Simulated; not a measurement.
Reactions of GeH₆SeSi (`[SiH3][Se][GeH3]`).

Program: an electronic-structure code. Geometries: PBE0-D4/def2-TZVP. ΔE: electronic, gas phase. CCSD(T)/CBS adds triple-zeta CCSD(T) − MP2 to the extrapolated MP2 energy (def2 sets, frozen cores). This one scheme is used for every species. DFT in def2-TZVPP. For Ge, Se outer-core shells are correlated without core-valence functions, which leaves a few kJ/mol of doubt a bond. Scalar relativity is left out up to krypton. One conformer a species, not always the lowest.

| reaction | B2PLYP (kcal/mol) | ωB97M-V (kcal/mol) | HF/CBS(def2) (kcal/mol) |
| --- | --- | --- | --- |
| `[SiH3][Se][GeH3]` + ethanol → `CC[O][GeH3]` + `[SiH3][SeH]` | 8.3 | 9.4 | 7.0 |
| `[SiH3][Se][GeH3]` + `CBS` → `CB[S][GeH3]` + `[SiH3][SeH]` | 5.0 | 5.2 | 5.1 |
| `[SiH3][Se][GeH3]` + `C[O][GeH]([OH])[Cl]` → `C[O][GeH]([Cl])[O][SiH3]` + `[GeH3][SeH]` | -9.2 | -8.6 | -13.4 |
| `[SiH3][Se][GeH3]` + H₂ → `[SiH3][SeH]` + GeH₄ | 8.7 | 9.5 | 5.1 |
| `[SiH3][Se][GeH3]` + silanol → `O[SiH2][Se][SiH3]` + GeH₄ | -3.0 | -4.2 | -1.2 |
| `[SiH3][Se][GeH3]` + `NB(O)Cl` → `NB(Cl)[O][GeH3]` + `[SiH3][SeH]` | 10.0 | 11.0 | 7.6 |
| `[SiH3][Se][GeH3]` + `[CH3][Al]([OH])[SiH3]` → `[CH3][Al]([SiH3])[O][SiH3]` + `[GeH3][SeH]` | -11.5 | -10.2 | -16.7 |
| `[SiH3][Se][GeH3]` + CH₃NH₂ → `NC[Se][SiH3]` + GeH₄ | 23.1 | 22.3 | 26.3 |
| `[SiH3][Se][GeH3]` + GeH₄ → `[GeH3][Se][GeH3]` + SiH₄ | 0.2 | 0.9 | -0.3 |
| `[SiH3][Se][GeH3]` → `[GeH3][SeH]` + `[SiH2]` | 70.4 | 70.6 | 67.1 |

Q: Give the CCSD(T)/CBS values in the same order. (Best estimate.)

A: The calculation gave: 9.7, 5.3, -8.0, 10.6, -3.8, 11.1, -9.5, 23.2, 0.9, 72.8 kcal/mol.

Largest T1 diagnostic: 0.014, for `[SiH2]`.

Wall-clock times of runs on species here (2 to 14 atoms): PBE0-D4/def2-TZVPP single point (22 runs), 0.05 to 6 s each on 2 to 4 threads, plus one NVIDIA H100 GPU for one of the runs; PBE0-D4/def2-TZVP vibrational analysis (19 runs), 0.15 s to 3.1 min each on 2 to 4 threads. They ran on various AMD EPYC, Arm Neoverse and Intel Xeon processors (where recorded). Some hosts and some GPUs were shared, and the program was a development build.
